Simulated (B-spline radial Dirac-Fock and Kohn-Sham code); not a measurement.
# Electron momentum distribution of Np⁷²⁺: Compton profiles

System: neptunium as Np⁷²⁺, configuration [Ar] 3d3.

These are calculated numbers from a radial B-spline solver; the model is the impulse approximation on configuration-average Dirac-Fock orbitals. pz is in atomic units of momentum; subshell profiles are per electron, for a selection of subshells; open shells are spread over both j values by their weights.

```tsv
pz	J total	J 2s1/2	J 3p3/2	J 3d5/2
0	0.5258	0.0260	0.0345	0.0228
0.8	0.5248	0.0259	0.0344	0.0228
1	0.5242	0.0259	0.0344	0.0228
1.2	0.5234	0.0259	0.0344	0.0228
1.4	0.5226	0.0258	0.0344	0.0228
1.6	0.5216	0.0258	0.0344	0.0228
1.8	0.5204	0.0257	0.0344	0.0228
2	0.5191	0.0257	0.0344	0.0228
2.5	0.5154	0.0255	0.0344	0.0228
3	0.5108	0.0253	0.0343	0.0228
4	0.4990	0.0248	0.0339	0.0228
5	0.4841	0.0242	0.0333	0.0228
7	0.4455	0.0226	0.0308	0.0226
10	0.3730	0.0196	0.0240	0.0218
15	0.2533	0.0140	0.0109	0.0178
20	0.1710	0.00891	0.00374	0.0119
30	0.09021	0.00281	0.00176	0.00362
40	0.05127	0.000940	0.00144	0.000928
60	0.01902	0.000629	0.000425	7.20e-05
100	0.004703	0.000347	3.19e-05	1.41e-06
```

J(0) = 0.5258. The 3p3/2 subshell gives the largest part, 26 %.

Mean momentum ⟨p⟩ by subshell (a.u.): 1s1/2 114, 2s1/2 40.7, 2p1/2 52.7, 2p3/2 42.2, 3s1/2 21.4, 3p1/2 25.3, 3p3/2 22.3, 3d3/2 26.5, 3d5/2 25.6.
